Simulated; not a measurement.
Lu, configuration [Xe] 4f14 5d1 6s2 (the NIST ground configuration). All-electron calculation, Dirac Kohn-Sham, PBE, spin-unpolarised, spherical densities, point nucleus; open shells are shared between the two j in proportion to 2j + 1. Program: a radial shooting solver on a logarithmic mesh with Libxc functionals.

Normalised radial functions P(r) = r R(r) (large component), r in bohr:

r          4f5/2
0.001785  0.0000
0.002078  0.0000
0.002439  0.0000
0.002839  0.0000
0.003305  0.0000
0.003848  0.0000
0.004516  0.0000
0.005257  0.0000
0.00612   0.0000
0.007182  0.0000
0.008361  0.0000
0.009733  0.0001
0.01142   0.0001
0.0133    0.0002
0.01548   0.0003
0.01817   0.0006
0.02115   0.0010
0.02462   0.0017
0.02889   0.0030
0.03363   0.0050
0.03916   0.0082
0.04595   0.0138
0.05349   0.0224
0.06227   0.0356
0.07308   0.0570
0.08508   0.0874
0.09904   0.1309
0.1153    0.1913
0.1353    0.2768
0.1575    0.3811
0.1834    0.5073
0.2152    0.6589
0.2505    0.8112
0.2916    0.9575
0.3422    1.0869
0.3984    1.1690
0.4638    1.1989
0.5443    1.1705
0.6337    1.0930
0.7377    0.9788
0.8657    0.8355
1.008     0.6920
1.173     0.5528
1.377     0.4195
1.603     0.3105
1.866     0.2210
2.19      0.1479
2.549     0.0968
2.968     0.0607
3.455     0.0362
4.054     0.0196
4.72      0.0101
5.495     0.0048
6.448     0.0019
7.507     0.0007
8.739     0.0002
10.26     0.0001
11.94     0.0000

4f5/2: eigenvalue -10.443 eV, 0 radial nodes, <r> = 0.716 bohr, 90 % of the charge inside 1.23 bohr.

Timing: the run behind this took 0.24 s (wall time) on one thread (processor not recorded).
